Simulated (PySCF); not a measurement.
FK (SMILES [F][K]), singlet, geometry from GFN2-xTB (such geometries of metal compounds can be far from the true shape).

The PySCF input:
```python
from pyscf import gto, scf, dft

mol = gto.M(
    atom='''
K    -0.000000   -0.000000   -0.649928
F     0.000000    0.000000    1.372071
''',
    basis='pcseg-1',
    charge=0,
    spin=0,
    verbose=4,
)

mf = dft.RKS(mol)
mf.xc = 'b3lyp'
mf.kernel()
mf.analyze()
```

### Question
What does this run give for the dipole moment, number of basis functions, HOMO energy, HOMO-LUMO gap?

### Answer

| Quantity | Result |
|---|---|
| dipole moment | 7.07 D |
| number of basis functions | 38 |
| HOMO energy | -6.18 eV |
| HOMO-LUMO gap | 5.06 eV |
